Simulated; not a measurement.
Coulomb parameter of the 5d shell of the osmium ion Os+ in the model configuration [Xe] 4f14 5d6 6s1, as a second difference U = [E(n + 0.5) + E(n - 0.5) - 2 E(n)] / (0.5)^2 with all orbitals relaxed. "Bare": the charge of the atom changes with n. "Screened": the 6s shell takes up the change at fixed total charge, which measures U(5d,5d) + U(6s,6s) - 2 U(5d,6s). All-electron calculation, Dirac Kohn-Sham, PBEsol, spin-unpolarised, spherical densities, point nucleus; open shells are shared between the two j in proportion to 2j + 1. Program: a radial shooting solver on a logarithmic mesh with Libxc functionals. Estimate both.

Answer. U(bare) = 10.334 eV, U(screened by 6s) = 0.947 eV.

Timing: 5 timed runs behind this needed 0.18 s of wall time each, on one thread of Arm Neoverse V2. The hosts were shared with other jobs, which can slow a run.
